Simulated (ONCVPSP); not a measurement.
# PBE ONCV dataset for Po (Z = 84), scalar-relativistic all-electron reference.

Po (Z = 84), optimised norm-conserving Vanderbilt (ONCV), made with ONCVPSP 4.0.1 (PBE, scalar-relativistic). Core [Xe] 4f14 5d10, reference 6s2 6p3 (charge +1). Waves: 6s: rc 1.40 bohr, ncon 4, nbas 8, qcut 5 1/bohr, 2 projectors, debl 3.9 Ha; 6p: rc 1.80 bohr, ncon 4, nbas 7, qcut 4.3 1/bohr, 3 projectors, debl 0.6 Ha; d scattering state at 0.09 Ha: rc 1.95 bohr, ncon 4, nbas 7, qcut 4.8 1/bohr, 2 projectors, debl 2.1 Ha. Local part: polynomial inside 1.10 bohr (lpopt 1, dvloc0 0 Ha). Core correction: none.

Question: Is a potential produced?

Answer: No. ONCVPSP 4.0.1 stopped with "optimize: ERROR ps0norm > uunorm, code will stop": the continuity conditions at rc already need more norm inside rc than the all-electron wave has, so norm conservation cannot be met. It happened in the s channel.

Run time: the ONCVPSP run behind this lasted 0.46 s of wall time on one thread (processor not recorded).
